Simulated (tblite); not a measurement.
Compound: C5H8NO2 (doublet state).
SMILES with atom numbers: `[CH3:1][O:2][C@@H:3]1[CH2:4][C@H:5]1[C:6]([NH:7])=[O:8]` (hydrogens: H9, H10, H11 on C1; H12 on C3; H13, H14 on C4; H15 on C5; H16 on N7)
Bond orders are those of one Lewis drawing.

Computed with GFN2-xTB (tblite), gas phase: L-BFGS steps from a force-field or distance-geometry start until the largest atomic force falls under 0.01 eV/Å.

Step 59: E = -700.0292 eV
```
atom  x, y, z in Å  |  force x, y, z in eV/Å
C1     -2.2577    0.6134   -0.5341   -0.013  -0.074  -0.039
O2     -1.7543   -0.3110    0.4037    0.011   0.038   0.089
C3     -0.4840   -0.7412    0.0921   -0.043   0.066  -0.014
C4      0.3569   -1.2957    1.1833    0.036  -0.004  -0.028
C5      0.6856    0.0731    0.6532    0.053  -0.015   0.019
C6      1.8637    0.2584   -0.2228    0.071   0.011  -0.040
N7      2.1773    1.4974   -0.4971    0.081  -0.046   0.038
O8      2.5363   -0.6662   -0.7134   -0.146   0.124   0.036
H9     -3.2025    0.9873   -0.1477    0.020   0.003   0.043
H10    -2.4282    0.1124   -1.4915   -0.023   0.059  -0.128
H11    -1.5483    1.4344   -0.6785   -0.082   0.059  -0.018
H12    -0.3667   -1.0830   -0.9354    0.039  -0.155   0.064
H13     1.0462   -2.0807    0.9177    0.032  -0.077   0.007
H14    -0.0778   -1.3834    2.1670   -0.011   0.086  -0.051
H15     0.4418    0.9635    1.2169   -0.060  -0.088   0.083
H16     3.0041    1.6301   -1.0657    0.034   0.014  -0.063
```

Step 60: E = -700.0327 eV
```
atom  x, y, z in Å  |  force x, y, z in eV/Å
C1     -2.2574    0.6153   -0.5390   -0.056  -0.041  -0.015
O2     -1.7494   -0.3029    0.4012    0.009   0.025   0.094
C3     -0.4809   -0.7379    0.0923   -0.030   0.065   0.006
C4      0.3565   -1.2980    1.1845    0.035  -0.009  -0.040
C5      0.6912    0.0700    0.6586    0.020  -0.003  -0.003
C6      1.8633    0.2599   -0.2227    0.050   0.092   0.060
N7      2.1784    1.4997   -0.4910    0.082  -0.022  -0.014
O8      2.5381   -0.6614   -0.7088   -0.049  -0.018  -0.068
H9     -3.2050    0.9772   -0.1457    0.033   0.036   0.014
H10    -2.4306    0.1142   -1.4955   -0.007   0.036  -0.131
H11    -1.5569    1.4443   -0.6887   -0.094   0.024   0.006
H12    -0.3636   -1.0850   -0.9341    0.045  -0.130   0.081
H13     1.0352   -2.0912    0.9172    0.058  -0.065   0.003
H14    -0.0737   -1.3825    2.1700   -0.039   0.080  -0.043
H15     0.4528    0.9592    1.2266   -0.079  -0.094   0.082
H16     2.9944    1.6281   -1.0771    0.024   0.023  -0.032
```

Step 61: E = -700.0369 eV
```
atom  x, y, z in Å  |  force x, y, z in eV/Å
C1     -2.2585    0.6141   -0.5433   -0.069  -0.013  -0.015
O2     -1.7473   -0.2997    0.4003    0.012   0.028   0.036
C3     -0.4801   -0.7378    0.0926    0.002   0.036   0.038
C4      0.3578   -1.2983    1.1855    0.028  -0.003  -0.033
C5      0.6935    0.0698    0.6601   -0.003   0.015  -0.040
C6      1.8606    0.2628   -0.2245    0.203   0.080  -0.013
N7      2.1918    1.5048   -0.4755    0.023  -0.170  -0.010
O8      2.5245   -0.6631   -0.7227   -0.114   0.118  -0.035
H9     -3.2037    0.9724   -0.1413    0.024   0.061  -0.006
H10    -2.4407    0.1149   -1.5008    0.025   0.028  -0.068
H11    -1.5614    1.4471   -0.6991   -0.116  -0.029   0.022
H12    -0.3624   -1.0957   -0.9305    0.044  -0.088   0.092
H13     1.0316   -2.0970    0.9189    0.051  -0.028   0.006
H14    -0.0678   -1.3763    2.1735   -0.050   0.066  -0.046
H15     0.4554    0.9591    1.2287   -0.083  -0.111   0.082
H16     2.9992    1.6318   -1.0741    0.024   0.010  -0.011
```

Problem. Estimate the geometry and energy of step 62. (The exact step hangs on the optimiser's Hessian estimate; all steps are aligned on step 61, rigid shifts and turns removed.)

Solution. E = -700.0407 eV, largest force 0.225 eV/Å
```
atom  x, y, z in Å  |  force x, y, z in eV/Å
C1     -2.2595    0.6145   -0.5479   -0.056   0.016  -0.013
O2     -1.7456   -0.2920    0.4027    0.009   0.021  -0.049
C3     -0.4798   -0.7342    0.0953    0.052  -0.024   0.038
C4      0.3610   -1.3009    1.1837    0.019   0.000  -0.006
C5      0.6957    0.0698    0.6642   -0.022   0.013  -0.061
C6      1.8614    0.2693   -0.2200    0.196  -0.107  -0.031
N7      2.1974    1.5054   -0.4759    0.032  -0.055  -0.030
O8      2.5212   -0.6623   -0.7175   -0.105   0.166  -0.039
H9     -3.2033    0.9692   -0.1425   -0.025   0.076  -0.010
H10    -2.4435    0.1194   -1.5093    0.055   0.005   0.017
H11    -1.5690    1.4537   -0.7052   -0.106  -0.059   0.029
H12    -0.3631   -1.1069   -0.9229    0.035  -0.025   0.081
H13     1.0308   -2.1037    0.9131    0.017   0.028   0.017
H14    -0.0608   -1.3760    2.1733   -0.048   0.042  -0.032
H15     0.4518    0.9518    1.2412   -0.067  -0.088   0.078
H16     2.9978    1.6319   -1.0844    0.015  -0.009   0.012
```

The energy changes by -0.0038 eV. The first-order estimate −F·Δx gives -0.0063 eV and the mean of the old and new forces, exact on a quadratic surface, -0.0039 eV. The step makes an angle of 66° with the force vector and moves no atom by more than 0.015 Å.

What follows is the cost of the whole relaxation. The run took 0.82 s wall on one thread of an Arm Neoverse V1, on a shared host.
